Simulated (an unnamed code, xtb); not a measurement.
Zero-point energy: GFN2-xTB against PBE0 for 8 period-4 main-group species (kcal/mol; each level at its own relaxed geometries; xtb for GFN2-xTB; the unnamed code for the rest; where no basis is named, def2-TZVP; DFT functionals carry a dispersion term only where D3 is named).

```json
[
 {"species": "GeF3(CH3), singlet", "quantity": "harmonic zero-point energy", "GFN2-xTB": "25.22", "PBE": "26.69", "PBE0": "27.61", "GFN2-xTB − PBE0": "-2.39"},
 {"species": "[C3H9Ge]+ (SMILES C[C+](C)[GeH3]), singlet", "quantity": "harmonic zero-point energy", "GFN2-xTB": "61.56", "PBE": "61.82", "PBE0": "63.88", "GFN2-xTB − PBE0": "-2.33"},
 {"species": "GeF(CH3)3, singlet", "quantity": "harmonic zero-point energy", "GFN2-xTB": "68.10", "PBE": "68.18", "PBE0": "70.19", "GFN2-xTB − PBE0": "-2.09"},
 {"species": "C3H6Ge (SMILES C#C[CH2][GeH3]), singlet", "quantity": "harmonic zero-point energy", "GFN2-xTB": "41.86", "PBE": "42.12", "PBE0": "43.67", "GFN2-xTB − PBE0": "-1.81"},
 {"species": "C2H4Ge (SMILES [CH]1=[CH][GeH2]1), singlet", "quantity": "harmonic zero-point energy", "GFN2-xTB": "26.38", "PBE": "27.07", "PBE0": "28.15", "GFN2-xTB − PBE0": "-1.77"},
 {"species": "C2H6Ge (SMILES C=[CH][GeH3]), singlet", "quantity": "harmonic zero-point energy", "GFN2-xTB": "39.29", "PBE": "39.56", "PBE0": "40.92", "GFN2-xTB − PBE0": "-1.63"},
 {"species": "GeF2Cl2, singlet", "quantity": "harmonic zero-point energy", "GFN2-xTB": "3.41", "PBE": "4.60", "PBE0": "4.89", "GFN2-xTB − PBE0": "-1.47"},
 {"species": "GeFCl3, singlet", "quantity": "harmonic zero-point energy", "GFN2-xTB": "3.08", "PBE": "4.01", "PBE0": "4.25", "GFN2-xTB − PBE0": "-1.17"}
]
```

Over these rows GFN2-xTB lies above PBE0 in 0 and below it in 8. Mean signed difference -1.83 kcal/mol (median -1.79), mean absolute 1.83 kcal/mol. Range: -2.39 (GeF3(CH3), singlet) to -1.17 (GeFCl3, singlet); the mean absolute value is 5.2 % of the mean PBE0 value.

PBE0 is itself an approximate functional, so these are differences between two approximations. How the rows were picked: each rests on the lowest structure that PBE0 found for a species, here main-group singlets alone, and only if it has the bonds drawn (isomer and cluster sets apart). 98 such values of this class stand on points that pass the checks (modes over 15 cm⁻¹, clear bonding, no singlet with degenerate open orbitals and, where defined, T1 under 0.022 for singlets or 0.03 for open shells and <S²> within 0.1 of the pure value); species with a large T1 in CCSD(T) are not taken. For 73 of them GFN2-xTB reaches like points (same bonds, angles within 12°, torsions within 30°, angle sums at three-coordinate atoms within 8°) that pass too; the other 25 are left out, so the spread may be understated. These 8, one a species, are a random draw from those not tabulated elsewhere. Differences are taken before rounding.

C2H4Ge (SMILES [CH]1=[CH][GeH2]1), singlet: The multiplicity was held at 1; other spin states were not compared, and one may lie lower.
